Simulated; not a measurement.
Ts I, configuration [Rn] 5f14 6d10 7s2 7p5 (a chosen configuration; the ground configuration is not known). All-electron calculation, scalar-relativistic Kohn-Sham, PBE, spin-polarised, spherical densities, point nucleus; open shells are filled with parallel spins first (spin-orbit coupling, left out, can overturn this in heavy ions). Program: a radial shooting solver on a logarithmic mesh with Libxc functionals.

X-ray form factor f0, the Fourier transform of the density (f0(0) = 117):

| sin(theta)/lambda (1/angstrom) | f0 (electrons) |
|---|---|
| 0.05 | 115.284 |
| 0.1 | 110.935 |
| 0.15 | 105.446 |
| 0.2 | 99.821 |
| 0.25 | 94.436 |
| 0.3 | 89.372 |
| 0.4 | 80.220 |
| 0.5 | 72.348 |
| 0.6 | 65.656 |
| 0.8 | 55.057 |
| 1 | 47.107 |
| 1.25 | 39.759 |
| 1.5 | 34.398 |
| 2 | 26.639 |

Time and hardware: the run behind this took 0.39 s of wall time on one thread (processor not recorded).
